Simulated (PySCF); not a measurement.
C3H12AsIn, triplet, at the geometry of the source list (a higher spin typed on purpose: for a closed-shell molecule this is an excited state) (all electrons, no relativity) (in this run its highest filled SCF level lies above zero, so its values depend strongly on the basis, on diffuse functions most of all). Base run: M062X/STO-3G in PySCF.

Input for PySCF:
```python
from pyscf import gto, scf, dft

mol = gto.Mole()
mol.atom = '''
    In    0.068000    0.437600    0.807700
    C     2.292000    0.477000    0.605000
    H     2.705700   -0.512100    0.799900
    H     2.749400    1.187100    1.293100
    H     2.547900    0.772000   -0.412100
    C    -0.950100   -1.258800    1.850500
    H    -1.334800   -1.939600    1.092900
    H    -1.784400   -0.914600    2.461000
    H    -0.252900   -1.803500    2.484700
    C    -1.150000    2.107700   -0.047200
    H    -1.979400    2.379100    0.605600
    H    -1.557300    1.776700   -1.002100
    H    -0.536700    2.990900   -0.219000
    As   -0.147200   -1.128600   -1.993800
    H     0.742300   -2.211500   -2.522500
    H    -0.077700   -0.455700   -3.329700
    H    -1.334800   -1.903600   -2.473800
'''
mol.basis = 'sto-3g'
mol.charge = 0
mol.spin = 2
mol.verbose = 3
mol.build()

mf = dft.UKS(mol)
mf.xc = 'm062x'
mf.kernel()
```

Variants of this job, named by their change:

```json
[
 {"change": "base", "ΔE vs base (mEh)": "0.000", "grid points": "202352", "electrons on the grid": "111.99999", "outcome": "converged"},
 {"change": "grids.atom_grid = (50, 194)", "ΔE vs base (mEh)": "12.244", "grid points": "111984", "electrons on the grid": "112.00008", "outcome": "converged"},
 {"change": "grids.atom_grid = (30, 110)", "ΔE vs base (mEh)": "204.7", "grid points": "41880", "electrons on the grid": "112.00714", "outcome": "converged"},
 {"change": "grids.level = 4", "ΔE vs base (mEh)": "0.233", "grid points": "336640", "electrons on the grid": "112.00000", "outcome": "converged"},
 {"change": "grids.prune = off", "ΔE vs base (mEh)": "0.000", "grid points": "329440", "electrons on the grid": "111.99999", "outcome": "converged"},
 {"change": "grids.becke_scheme = stratmann", "ΔE vs base (mEh)": "-0.010", "grid points": "202352", "electrons on the grid": "111.99999", "outcome": "converged"},
 {"change": "grids.prune = dft.gen_grid.treutler_prune", "ΔE vs base (mEh)": "-0.026", "grid points": "178736", "electrons on the grid": "111.99999", "outcome": "converged"},
 {"change": "grids.atom_grid = (150, 974)", "ΔE vs base (mEh)": "-", "grid points": "-", "electrons on the grid": "-", "outcome": "cut at the time limit"},
 {"change": "grids.level = 7", "ΔE vs base (mEh)": "-", "grid points": "-", "electrons on the grid": "-", "outcome": "cut at the time limit"},
 {"change": "grids.radi_method = delley", "ΔE vs base (mEh)": "2.043", "grid points": "216688", "electrons on the grid": "111.99999", "outcome": "converged"}
]
```

Open shells are given as the SCF converged; they aren't shown to be the lowest states, and a large step between rows can be another state.
